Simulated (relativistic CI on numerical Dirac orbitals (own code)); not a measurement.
# Line list: Electric-dipole lines, Cf LXXXV

These numbers are calculated, not measured: Dirac-Coulomb-Breit CI, orbitals from a KLI potential per configuration, QED by a radiative potential, unscaled Slater integrals (own radial code, finite nucleus).

Configuration list (outside the closed core [Ne]): 3s2.3p2, 3s2.3p.3d, 3s.3p3, 3s2.3d2, 3p4, 3s.3p2.3d, 3p2.3d2, 3s.3p.3d2, 3p3.3d, 3s2.3d.4s, 3s2.3d.4p, 3s2.3p.4s, 3s.3p.3d.4s, 3s2.3p.4p, 3p3.4s, 3s.3p.3d.4p. Levels of other configurations are missing.

```tsv
λ vac (nm)	Lower	Upper	A (s⁻¹)	log gf	S velocity/length
0.66846	3s2.3p.3d 3F°_2 [6]	3s2.3d2 3F_2 [46]	2.73e+13	-0.04	0.98
0.67510	3s.3p3 3P°_2 [4]	3s.3p2.3d 3F_2 [42]	1.59e+13	-0.27	1.00
0.67991	3s2.3p.3d 3P°_2 [10]	3s2.3d2 3P_1 [77]	5.94e+13	0.09	0.96
0.68041	3s.3p2.3d 3D_1 [8]	3s.3p.3d2 3P°_1 [72]	4.40e+13	-0.04	0.97
0.68076	3s2.3p2 3P_0 [1]	3s2.3p.3d 3D°_1 [7]	7.08e+13	0.17	1.02
0.68096	3s2.3p2 3P_1 [2]	3s.3p3 1D°_2 [25]	1.94e+13	-0.17	1.02
0.68136	3s.3p2.3d 3D_2 [13]	3s.3p.3d2 3D°_1 [101]	6.35e+13	0.12	0.92
0.68210	3s2.3p2 3P_1 [2]	3s2.3p.3d 3P°_1 [24]	6.07e+13	0.10	1.01
0.68229	3s2.3p.3d 3P°_2 [10]	3s2.3d2 3P_2 [76]	4.70e+13	0.21	1.00
0.68269	3s.3p2.3d 3D_2 [9]	3s.3p.3d2 3D°_2 [73]	6.09e+13	0.33	0.97
0.68308	3s2.3p.3d 3D°_1 [7]	3s2.3d2 3P_0 [47]	1.17e+14	-0.09	0.96
0.68445	3s.3p3 1P°_1 [5]	3s.3p2.3d 3D_1 [43]	6.79e+13	0.16	1.01
0.68471	3s2.3p.3d 3F°_3 [11]	3s2.3d2 1G_4 [75]	5.06e+13	0.50	1.05
0.68555	3s2.3p2 1D_2 [3]	3s.3p3 1D°_2 [25]	5.90e+13	0.32	1.01
0.68601	3s.3p2.3d 3D_3 [12]	3s.3p.3d2 3F°_4 [97]	5.21e+13	0.52	1.02
0.68648	3s.3p2.3d 3G_4 [31]	3s.3p.3d2 3F°_4 [153]	3.91e+13	0.40	0.99
0.68673	3s.3p3 3P°_2 [4]	3s.3p2.3d 3D_2 [40]	4.20e+13	0.17	1.02
0.68696	3s.3p3 1P°_1 [5]	3s.3p2.3d 3F_2 [42]	1.67e+13	-0.23	1.02
0.68737	3s2.3p.3d 3P°_2 [10]	3s2.3d2 3F_3 [74]	2.01e+13	0.00	1.03
0.68760	3s.3p2.3d 3D_2 [13]	3s.3p.3d2 3G°_3 [100]	4.05e+13	0.30	1.02
0.68820	3s.3p2.3d 3D_2 [13]	3s.3p.3d2 3D°_2 [99]	4.41e+13	0.19	0.97
0.68877	3s2.3p.3d 3F°_3 [11]	3s2.3d2 3F_3 [74]	4.08e+13	0.31	1.00
0.68952	3s.3p2.3d 3D_3 [12]	3s.3p.3d2 3P°_2 [95]	2.72e+13	-0.01	0.93
0.68973	3s.3p2.3d 3D_3 [12]	3s.3p.3d2 5D°_3 [94]	4.07e+13	0.31	0.99
0.68990	3s2.3p.3d 3F°_2 [6]	3s.3p2.3d 3F_2 [42]	2.23e+13	-0.10	1.00
0.69088	3s.3p3 3P°_2 [4]	3s.3p2.3d 3P_1 [36]	2.68e+13	-0.24	1.01
0.69328	3s2.3p2 1D_2 [3]	3s2.3p.3d 3F°_3 [22]	3.02e+13	0.18	1.03
0.69377	3s.3p3 3P°_2 [4]	3s.3p2.3d 3D_3 [34]	2.54e+13	0.11	1.04
0.69646	3s2.3p2 3P_2 [14]	3s.3p3 1P°_1 [118]	5.28e+13	0.06	1.00
0.69724	3s2.3p.3d 3D°_1 [7]	3s2.3d2 3F_2 [46]	7.84e+13	0.46	1.03
0.69775	3s.3p2.3d 3G_5 [51]	3p3.3d 3G°_5 [178]	3.41e+13	0.44	1.00
0.70124	3s2.3p.3d 3F°_4 [35]	3s.3p2.3d 3F_4 [151]	4.31e+13	0.46	1.01
0.70200	3s2.3p.3d 3F°_3 [11]	3s.3p2.3d 3D_2 [71]	3.02e+13	0.05	0.96
0.70324	3s2.3p.3d 3F°_4 [35]	3s.3p2.3d 3D_3 [150]	3.67e+13	0.28	0.95
0.70418	3s.3p2.3d 3D_2 [9]	3p3.3d 3F°_3 [62]	3.57e+13	0.27	1.04
0.70423	3s2.3p.3d 3F°_2 [6]	3s.3p2.3d 3D_1 [38]	3.51e+13	-0.11	0.96
0.70444	3s2.3p2 1D_2 [3]	3s.3p3 3P°_1 [21]	3.69e+13	-0.08	1.00
0.70446	3s.3p3 1D°_2 [25]	3s.3p2.3d 3F_2 [133]	6.48e+13	0.38	1.00
0.70490	3s2.3p.3d 3F°_2 [6]	3s.3p2.3d 3G_3 [37]	3.12e+13	0.21	1.04
0.70624	3s2.3p.3d 3F°_3 [22]	3s.3p2.3d 3F_3 [129]	4.79e+13	0.40	1.01
0.71444	3s.3p3 1D°_2 [25]	3s.3p2.3d 3F_3 [129]	3.18e+13	0.23	1.06
0.71688	3s2.3d2 3F_2 [46]	3s.3p.3d2 3G°_3 [164]	8.11e+13	0.64	1.05
0.71746	3s2.3p2 3P_2 [14]	3s.3p3 3P°_2 [117]	3.09e+13	0.08	1.01
0.71809	3s2.3p.3d 3P°_2 [10]	3s.3p2.3d 3D_3 [61]	1.76e+13	-0.02	1.03
1.9662	3s2.3p2 1D_2 [3]	3s2.3p.3d 3F°_3 [11]	1.17e+12	-0.32	1.06
```

Terms are leading LS components. Brackets give the number of a level in order of energy, since labels repeat. The list gives strong lines, with weight on those to low levels, among the lowest 200 of 552 levels, so that lines to higher ones, which can be the strongest, are missing. Levels whose partners in the same complex of configurations lie outside the list can be far off, and so can their lines. Rates are taken at the computed energies, electric ones in the length gauge. A velocity-to-length ratio far from 1 marks an uncertain rate.

At this charge energies of transitions that change n are usually good to better than 1 %, and those within a shell (Δn = 0) to a few per cent.

LS names give the leading component of a level, which can be under half, so a name can repeat, a term be missing and a line seem to break the LS rules.

Run time: the run behind this needed 0.77 s (wall time) on one thread (processor not recorded).
